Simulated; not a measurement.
Basis-set series for C2H6BN. Charge 0, multiplicity 1. The bonds changed during the relaxation, so this is another structure than the one it started from. All single points use the PBE0-D4/def2-TZVP geometry. It is one conformer, not always the lowest.

Cartesian coordinates in Å:
```
N 1.011 0.503 0.098
C -0.460 0.635 0.118
B 0.094 -0.365 -0.883
C -0.786 -0.811 0.345
H 1.466 0.116 0.924
H 1.520 1.283 -0.296
H -0.946 1.570 0.353
H 0.305 -0.545 -2.037
H -1.817 -1.083 0.140
H -0.386 -1.303 1.239
```

```
functional       basis  functions  energy (Eh)  HOMO (eV)  LUMO (eV)
   PBE0-D4    def2-SVP         86   -159.06499      -6.23       1.33
   PBE0-D4  def2-TZVPP        208   -159.23863      -6.30       0.64
   ωB97M-V    def2-SVP         86   -159.16832      -8.47       2.98
   ωB97M-V  def2-TZVPP        208   -159.35043      -8.55       2.01
```

**Question.** Give the rows for def2-QZVPP. (An estimate is asked.)

**Answer.** Computed: 
```
functional       basis  functions  energy (Eh)  HOMO (eV)  LUMO (eV)
   PBE0-D4  def2-QZVPP        408   -159.24784      -6.32       0.24
   ωB97M-V  def2-QZVPP        408   -159.35894      -8.56       1.30
```

Positive LUMOs are unbound and depend on the basis.

Wall-clock times of runs on this molecule (10 atoms): PBE0-D4/def2-SVP single point, 2.3 s; B97M-V/def2-TZVPP single point, 19 s; wB97M-V/def2-TZVPP single point, 28 s; PBE0-D4/def2-TZVP vibrational analysis, 4.3 min. They ran on 2 threads of Intel Xeon at 2.5 GHz. The hosts were shared, and the program was a development build.
